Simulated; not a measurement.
Values are calculated unless marked as measured or tabulated.
These are the eigenvalues of the occupied orbitals of an atom or ion with whole-number occupations (eV). Level of theory: Dirac Kohn-Sham, LB94 model potential, spin-unpolarised, spherical densities, finite nucleus; Fermi nuclear charge, rms radius of each element as measured or else 0.836 A^(1/3) + 0.57 fm (a radial shooting solver on a logarithmic mesh with Libxc functionals).

| orbital | eigenvalue |
|---|---|
| 1s1/2 | -110850.8 |
| 2s1/2 | -21231.19 |
| 2p1/2 | -20525.92 |
| 2p3/2 | -17064.63 |
| 3s1/2 | -5926.444 |
| 3p1/2 | -5598.511 |
| 3p3/2 | -4803.893 |
| 3d3/2 | -4269.669 |
| 3d5/2 | -4105.865 |
| 4s1/2 | -2067.087 |
| 4p1/2 | -1918.965 |
| 4p3/2 | -1711.336 |
| 4d3/2 | -1470.316 |
| 4d5/2 | -1431.171 |
| 4f5/2 | -1115.248 |
| 4f7/2 | -1104.810 |
| 5s1/2 | -998.9196 |

Which element is it, and in what charge state? The configuration may be excited. Open shells, if any, fill j = l - 1/2 first.

Answer. Z = 90, thorium, charge +29: Th29+ in [Kr] 4d10 4f14 5s1. The list shows which subshells hold electrons but not how many an open one holds; the 1s level, -4073.7 hartree, gives Z - s = 90.3 by -(Z - s)^2/2, which with screening and relativity narrows Z to a few neighbours, and the depths of the outer levels then fix element, charge and occupations together.

The calculation behind this took 0.14 s (wall time) on one thread (processor not recorded).
